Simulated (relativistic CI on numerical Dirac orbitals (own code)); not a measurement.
Calculated at this level of theory: Dirac-Coulomb-Breit CI, orbitals from a KLI potential per configuration, QED by a radiative potential, unscaled Slater integrals (own radial code, finite nucleus).

CI space (outside the closed core [Kr] 4d10 4f14): 5s2 5p6 5d3, 5s2 5p6 5d2 5f, 5s2 5p5 5d4, 5s2 5p6 5d2 5g, 5s2 5p6 5d2 6s, 5s2 5p5 5d3 5f, 5s 5p6 5d4, 5s2 5p6 5d 5f 6s, 5s2 5p5 5d3 5g, 5s2 5p6 5d2 6p, 5s2 5p6 5d 5f 5g, 5s 5p6 5d3 5f, 5s2 5p6 5d2 6d, 5s 5p6 5d3 5g, 5s2 5p6 5d2 7s, 5s2 5p6 5d2 6g, 5s 5p6 5d3 6s, 5s2 5p6 5d2 8s, 5s2 5p6 5d 5f2, 5s2 5p6 5f3, 5s2 5p6 5f2 5g, 5s2 5p6 5f2 6s, 5s2 5p5 5d 5f3, 5s2 5p6 5d 6s2, 5s2 5p6 5f 6s2, 5s2 5p6 5g 6s2, 5s2 5p5 5d 5f 6s2, 5s 5p6 5d2 6s2, 5s 5p6 5d 5f 6s2, 5s 5p6 5d 5g 6s2, 5s 5p5 5d2 5f 6s2. Double excitations out of closed p, d and f shells are left out; levels of such configurations are missing from the list, as are those of other unlisted configurations, and high levels can miss mixing partners. These lack a partner that the ground configuration has and come out too high: 5s2 5p5 5d3 5g, 5s2 5p6 5d2 6p, 5s 5p6 5d3 5f, 5s2 5p6 5d2 6d, 5s 5p6 5d3 5g.

At this charge energies of transitions that change n are usually good to better than 1 %, and those within a shell (Δn = 0) to a few per cent.

Outline of the computed level scheme of Ts XLVII. Lowest level of each configuration: 5s2 5p6 5d3 2D_3/2 at 0.000 eV; 5s2 5p5 5d4 4P°_3/2 at 187.072 eV; 5s2 5p6 5d2 5f 4H°_7/2 at 279.468 eV.

Some strong electric-dipole decays among the lowest 45 levels: 5s2 5p5 5d4 4D°_1/2 → 5s2 5p6 5d3 2D_3/2 (1.4e+12 s⁻¹); 5s2 5p5 5d4 2D°_3/2 → 5s2 5p6 5d3 2D_3/2 (8.9e+11 s⁻¹); 5s2 5p5 5d4 2F°_5/2 → 5s2 5p6 5d3 2D_3/2 (6.6e+11 s⁻¹); 5s2 5p5 5d4 4P°_1/2 → 5s2 5p6 5d3 4P_3/2 (2.4e+10 s⁻¹); 5s2 5p5 5d4 4P°_3/2 → 5s2 5p6 5d3 2D_3/2 (2.3e+10 s⁻¹); 5s2 5p5 5d4 4D°_1/2 → 5s2 5p6 5d3 4P_1/2 (2.3e+10 s⁻¹); 5s2 5p5 5d4 4F°_9/2 → 5s2 5p6 5d3 2H_9/2 (1.7e+10 s⁻¹); 5s2 5p5 5d4 4D°_5/2 → 5s2 5p6 5d3 4F_5/2 (1.4e+10 s⁻¹).

LS names give the leading component of a level, which can be under half, so a name can repeat, a term be missing and a line seem to break the LS rules.

Time and hardware: the run behind this needed 7.5 s (wall time) on one thread of Intel Xeon 6975P-C (Granite Rapids). The host was shared, so the time is rough.
